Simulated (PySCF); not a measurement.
**MP2, SCS-MP2 and SOS-MP2 from spin components**

System: H$_{6}$Al$_{2}$O$_{4}$, singlet, at the geometry of the source list. Level: MP2/STO-3G (PySCF). Sums are taken with unrounded values, so a last digit can differ.

Input for PySCF:
```python
from pyscf import gto, scf, mp

mol = gto.M(
    atom='''
Al    1.266300   -0.061900   -0.022200
Al   -1.271500    0.060800    0.027000
H    -0.057300    1.227500    0.023900
O     2.015800   -0.002900    1.430800
H     2.377700    0.039300    2.300900
O     1.953600    0.017400   -1.505100
H     2.259000    0.035900   -2.398000
H     0.053000   -1.223800   -0.006600
O    -1.977700   -0.035400    1.499800
H    -2.267600   -0.076500    2.397300
O    -2.010000    0.016000   -1.432300
H    -2.341300    0.003600   -2.315500
''',
    basis='sto-3g',
    charge=0,
    spin=0,
    verbose=4,
)

mf = scf.RHF(mol)
mf.kernel()

pt = mp.MP2(mf)
pt.kernel()
print('E(MP2) = %.10f' % pt.e_tot)
```

It gave an SCF energy of -776.886178 Eh, a same-spin correlation energy of -0.032801 Eh and an opposite-spin one of -0.149552 Eh.

**Question.** Work out the MP2, SCS-MP2 (6/5 and 1/3) and SOS-MP2 (1.3 and 0) correlation and total energies.

**Answer.** MP2: -0.149552 + (-0.032801) = -0.182353 Eh, total -777.068531 Eh, as the program printed. SCS-MP2: 1.2 × (-0.149552) + (-0.032801)/3 = -0.190396 Eh, total -777.076574 Eh. SOS-MP2: 1.3 × (-0.149552) = -0.194418 Eh, total -777.080595 Eh. Opposite spins carry 82 % of the MP2 correlation; same-spin pairs are already kept apart by exchange.
